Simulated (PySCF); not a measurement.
Intended: H$_{2}$Al (SMILES [AlH2+]), charge +1, singlet, geometry from GFN2-xTB (such geometries of metal compounds can be far from the true shape), TPSS/def2-TZVP run with PySCF.

Here is a job for PySCF.
```python
from pyscf import gto, scf, dft

mol = gto.M(
    atom='''
Al    0.00000000    0.00000000    0.00000000
H    -0.00000000   -0.00000000   -1.52459625
H     0.00000000    0.00000000    1.52459625
''',
    basis='def2-tzvp',
    charge=1,
    verbose=4,
)

mf = dft.RKS(mol)
mf.xc = ',tpss'
mf.kernel()
```

It wrote (shortened):

```
PySCF version 2.14.0

[INPUT] verbose = 4
[INPUT] num. atoms = 3
[INPUT] num. electrons = 14
[INPUT] charge = 1
[INPUT] spin (= nelec alpha-beta = 2S) = 0
[INPUT] symmetry False subgroup None
[INPUT] Mole.unit = angstrom
[INPUT] Symbol           X                Y                Z      unit          X                Y                Z       unit  Magmom
[INPUT]  1 Al     0.000000000000   0.000000000000   0.000000000000 AA    0.000000000000   0.000000000000   0.000000000000 Bohr   0.0
[INPUT]  2 H      0.000000000000   0.000000000000  -1.524596250000 AA    0.000000000000   0.000000000000  -2.881069363039 Bohr   0.0
[INPUT]  3 H      0.000000000000   0.000000000000   1.524596250000 AA    0.000000000000   0.000000000000   2.881069363039 Bohr   0.0

nuclear repulsion = 9.19797362047821
number of shells = 21
number of NR pGTOs = 79
number of NR cGTOs = 49
basis = def2-tzvp
ecp = {}

******** <class 'pyscf.dft.rks.RKS'> ********
method = RKS
initial guess = minao
damping factor = 0
level_shift factor = 0
DIIS = <class 'pyscf.scf.diis.CDIIS'>
diis_start_cycle = 1
diis_space = 8
diis_damp = 0
SCF conv_tol = 1e-09
SCF conv_tol_grad = None
SCF max_cycles = 50
direct_scf = True
direct_scf_tol = 1e-13
XC library pyscf.dft.libxc version 7.1.2
    S. Lehtola, C. Steigemann, M. J. T. Oliveira, and M. A. L. Marques,  SoftwareX 7, 1–5 (2018)
XC functionals = ,tpss
    J. Tao, J. P. Perdew, V. N. Staroverov, and G. E. Scuseria,  Phys. Rev. Lett. 91, 146401 (2003)
    J. P. Perdew, J. Tao, V. N. Staroverov, and G. E. Scuseria,  J. Chem. Phys. 120, 6898 (2004)
radial grids:
    Treutler-Ahlrichs [JCP 102, 346 (1995); DOI:10.1063/1.469408] (M4) radial grids

becke partition: Becke, JCP 88, 2547 (1988); DOI:10.1063/1.454033
pruning grids: <function nwchem_prune>
grids dens level: 3
symmetrized grids: False
atomic radii adjust function: <function treutler_atomic_radii_adjust>
small_rho_cutoff = 0
Set gradient conv threshold to 3.16228e-05
Initial guess from minao.
tot grids = 38800
init E= -224.63877828211
  HOMO = 0.00927202755044831  LUMO = 0.0867452550170438  gap/eV = 2.10815
cycle= 1 E= -224.571852367079  delta_E= 0.0669  |g|= 2.68  |ddm|= 2.47
  HOMO = -0.449575476895648  LUMO = -0.297980714287426  gap/eV = 4.12510
cycle= 2 E= -224.706177968874  delta_E= -0.134  |g|=  2.5  |ddm|= 2.51
  HOMO = -0.319798868641151  LUMO = -0.195500350809542  gap/eV = 3.38233
cycle= 3 E= -225.129139735669  delta_E= -0.423  |g|= 0.105  |ddm|= 1.12
  HOMO = -0.288878892906576  LUMO = -0.183577088349794  gap/eV = 2.86541
cycle= 4 E= -225.130656137502  delta_E= -0.00152  |g|= 0.0386  |ddm|= 0.149
  HOMO = -0.298283810824831  LUMO = -0.183712415199238  gap/eV = 3.11765
cycle= 5 E= -225.131404878696  delta_E= -0.000749  |g|= 0.00488  |ddm|= 0.0616
  HOMO = -0.29785763001777  LUMO = -0.18418625541213  gap/eV = 3.09316
cycle= 6 E= -225.131414108669  delta_E= -9.23e-06  |g|= 0.000423  |ddm|= 0.00688
  HOMO = -0.297786785299534  LUMO = -0.184098042731217  gap/eV = 3.09363
cycle= 7 E= -225.131414193323  delta_E= -8.47e-08  |g|= 8.36e-05  |ddm|= 0.00104
  HOMO = -0.297805281381432  LUMO = -0.184109750674756  gap/eV = 3.09381
cycle= 8 E= -225.131414196093  delta_E= -2.77e-09  |g|= 1.78e-06  |ddm|= 0.000135
  HOMO = -0.297805728098188  LUMO = -0.184110325769693  gap/eV = 3.09381
cycle= 9 E= -225.131414196096  delta_E= -2.56e-12  |g|= 5.47e-08  |ddm|= 4.79e-06
  HOMO = -0.29780568514907  LUMO = -0.184110304925842  gap/eV = 3.09381
Extra cycle  E= -225.131414196096  delta_E= -1.71e-13  |g|= 4.8e-08  |ddm|= 1.91e-07
converged SCF energy = -225.131414196096
```

**Question.** Why isn't this the intended calculation, and what should change?

**Answer.** A comma was put ahead of the name, which keeps the correlation part alone. The run ends without an error, but with the wrong result: -225.13141 Eh against -243.32646 Eh for the correct input (18.20 Eh). Signs: functional in use ,tpss in place of tpss. Mend: 'tpss'.
```diff
 mf = dft.RKS(mol)
-mf.xc = ',tpss'
+mf.xc = 'tpss'
 mf.kernel()
```
